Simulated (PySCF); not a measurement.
Correlation energy of Pu⁸⁵⁺ (plutonium, charge +85)

[He] 2s2 2p5, 2P determinant. Computed with PySCF 2.14 in an uncontracted even-tempered set (17 s from 73 bohr⁻², ratio 2.2; 10 p from 95 bohr⁻², ratio 2.2; 5 d from 360 bohr⁻², ratio 2.4; 5 f from 540 bohr⁻², ratio 2.4; 4 g from 820 bohr⁻², ratio 2.4), with the non-relativistic Hamiltonian (point nucleus). Frozen: nothing; 9 electrons correlated; the 11 highest virtual orbitals of each spin left out.

MP2 pair energies summed by pair of shells (mhartree):

```tsv
pair	energy	share (%)
2p-2p	-151.54	45.3
2s-2p	-85.11	25.4
1s-2p	-40.32	12.0
1s-1s	-35.78	10.7
2s-2s	-12.86	3.8
1s-2s	-9.28	2.8
```

Total MP2 correlation energy: -334.89 mhartree.

At this charge a non-relativistic calculation is a model, useful for the Z dependence of the correlation energy.
